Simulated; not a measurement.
Values are calculated unless marked as measured or tabulated.
All-electron atom: the radium ion Ra+ in [Rn] 7d1 (not the ground configuration). Level of theory: scalar-relativistic Kohn-Sham, PBE, spin-polarised, spherical densities, finite nucleus; open shells are filled with parallel spins first (spin-orbit coupling, left out, can overturn this in heavy ions); Fermi nuclear charge, rms radius 5.7211 fm (a radial shooting solver on a logarithmic mesh with Libxc functionals).

Normalised radial functions P(r) = r R(r), r in bohr:

r,5d up,6s up,6p down
0.001873,0.0001,0.0786,0.0044
0.002216,0.0002,0.0859,0.0058
0.002621,0.0002,0.0933,0.0076
0.003125,0.0004,0.1006,0.0100
0.003697,0.0006,0.1067,0.0131
0.004373,0.0010,0.1115,0.0169
0.005215,0.0015,0.1143,0.0221
0.006169,0.0024,0.1140,0.0284
0.007297,0.0037,0.1097,0.0362
0.008632,0.0057,0.1004,0.0458
0.01029,0.0089,0.0842,0.0579
0.01218,0.0135,0.0615,0.0715
0.0144,0.0205,0.0315,0.0866
0.01704,0.0307,-0.0056,0.1028
0.02032,0.0462,-0.0501,0.1195
0.02403,0.0674,-0.0944,0.1330
0.02843,0.0964,-0.1349,0.1412
0.03363,0.1348,-0.1641,0.1404
0.0401,0.1862,-0.1731,0.1255
0.04744,0.2451,-0.1522,0.0941
0.05612,0.3100,-0.0978,0.0444
0.06692,0.3755,-0.0078,-0.0244
0.07916,0.4219,0.0957,-0.0970
0.09364,0.4342,0.1903,-0.1608
0.1108,0.3918,0.2425,-0.1954
0.1321,0.2716,0.2185,-0.1789
0.1563,0.0821,0.1082,-0.1027
0.1848,-0.1590,-0.0646,0.0220
0.2187,-0.4029,-0.2403,0.1605
0.2607,-0.5863,-0.3409,0.2633
0.3084,-0.6199,-0.2914,0.2683
0.3648,-0.4733,-0.0930,0.1596
0.4351,-0.1380,0.2001,-0.0487
0.5146,0.2867,0.4353,-0.2647
0.6088,0.7085,0.5057,-0.4062
0.7202,1.0223,0.3538,-0.4023
0.8588,1.1596,-0.0034,-0.2216
1.016,1.0994,-0.4123,0.0731
1.202,0.9034,-0.7481,0.3982
1.422,0.6502,-0.9174,0.6625
1.695,0.4002,-0.8954,0.8075
2.005,0.2183,-0.7315,0.8022
2.372,0.1020,-0.5081,0.6828
2.806,0.0400,-0.2993,0.5033
3.346,0.0121,-0.1426,0.3137
3.958,0.0031,-0.0579,0.1713
4.682,0.0006,-0.0187,0.0791
5.583,0.0001,-0.0044,0.0289
6.604,0.0000,-0.0008,0.0087
7.813,0.0000,-0.0001,0.0020
9.242,0.0000,0.0000,0.0003
11.02,0.0000,0.0000,0.0000
13.04,0.0000,0.0000,0.0000
15.42,0.0000,0.0000,0.0000
18.24,0.0000,0.0000,0.0000
21.75,0.0000,0.0000,0.0000
25.73,0.0000,0.0000,0.0000

5d up: eigenvalue -77.834 eV, 2 radial nodes at r = 0.166, 0.461 bohr, <r> = 0.995 bohr, 90 % of the charge inside 1.46 bohr. 6s up: eigenvalue -43.458 eV, 5 radial nodes at r = 0.0166, 0.0678, 0.174, 0.387, 0.858 bohr, <r> = 1.67 bohr, 90 % of the charge inside 2.38 bohr. 6p down: eigenvalue -24.932 eV, 4 radial nodes at r = 0.0631, 0.180, 0.419, 0.978 bohr, <r> = 2.07 bohr, 90 % of the charge inside 2.98 bohr.

Timing: the run behind this needed 0.28 s (wall time) on one thread (processor not recorded).
